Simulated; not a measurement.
Th II, 89 electrons, occupied as [Rn] 6d1 7s2.

Calculated with a radial shooting solver on a logarithmic mesh with Libxc functionals: Dirac Kohn-Sham, PBE, spin-unpolarised, spherical densities, finite nucleus; open shells fill j = l - 1/2 first; Fermi nuclear charge, rms radius 5.7848 fm.

Energy parts (hartree):
part                       energy
total                 -26521.9033
kinetic                32071.9167
electron-nucleus      -68039.0165
Hartree                 9904.2779
exchange-correlation    -459.0814

Orbitals (lengths in bohr, moments of r in powers of bohr; r(90%) holds 90 % of the orbital's charge):
orbital  occ.  eigenvalue (hartree)  r(90%)
1s1/2       2             -4030.356  0.0261
2s1/2       2             -746.8398  0.0924
2p1/2       2             -720.3067  0.0801
2p3/2       4             -594.1631  0.0933
3s1/2       2             -187.3489   0.225
3p1/2       2             -175.1457   0.216
3p3/2       4             -146.2558   0.241
3d3/2       4             -126.5260   0.216
3d5/2       6             -120.5962   0.223
4s1/2       2             -47.29277   0.475
4p1/2       2             -41.80436   0.479
4p3/2       4             -34.35915   0.529
4d3/2       4             -25.50542   0.540
4d5/2       6             -24.12794   0.556
4f5/2       6             -12.51635   0.572
4f7/2       8             -12.16519   0.580
5s1/2       2             -10.61733   0.987
5p1/2       2              -8.52400    1.04
5p3/2       4              -6.81884    1.15
5d3/2       4              -3.74333    1.33
5d5/2       6              -3.49220    1.37
6s1/2       2              -1.94247    2.18
6p1/2       2              -1.33636    2.45
6p3/2       4              -1.04472    2.77
6d3/2       1              -0.36061    4.20
6d5/2       0              -0.33753    4.38
7s1/2       2              -0.36858    5.32
7p1/2       0              -0.24397    6.45
7p3/2       0              -0.20688    7.17

The highest occupied level is 6d3/2 at -9.813 eV. The electron density at the nucleus is 5.217e+06 e/bohr^3. For comparison, the ionisation energy in NIST's Atomic Spectra Database is 12.1 eV (measured). In exact Kohn-Sham theory the highest level is minus the ionisation energy, but local and semilocal functionals leave it too shallow, through self-interaction and a potential that decays too fast; potentials with the right tail come closer. Summed over all electrons, <r^2> = 89.03 bohr^2, which gives a Langevin (diamagnetic) susceptibility term of -70.5 x 10^-6 cm^3/mol. The density falls to 0.001 e/bohr^3 at r = 5.09 bohr.

Beside tabulated values, note that spin-unpolarised runs miss the spin-polarisation part of the exchange energy of open shells.

Run time: the calculation behind this took 0.32 s (wall time) on one thread (processor not recorded).
